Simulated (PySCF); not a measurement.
Computed IR spectrum (relative IR intensity) of a molecule C₄H₄N₂. Geometry: ωB97X-D3(BJ)/def2-SVP. The values are those of a single conformer. Level of theory: ωB97X-D3(BJ)/def2-SVP in PySCF. No scaling factor is applied to the harmonic values.

| ν (cm⁻¹) | relative intensity |
|---|---|
| 445 | 46 |
| 820 | 43 |
| 1045 | 83 |
| 1109 | 23 |
| 1183 | 22 |
| 1232 | 13 |
| 1465 | 82 |
| 1542 | 2.4 |
| 3193 | 6.3 |
| 3207 | 100 |

Q: Pick the molecule that these values belong to.
(A) N#CC1=NCC1
(B) c1cnccn1
(C) c1cncnc1
(D) C=C1C=NC=N1

A: B, c1cnccn1
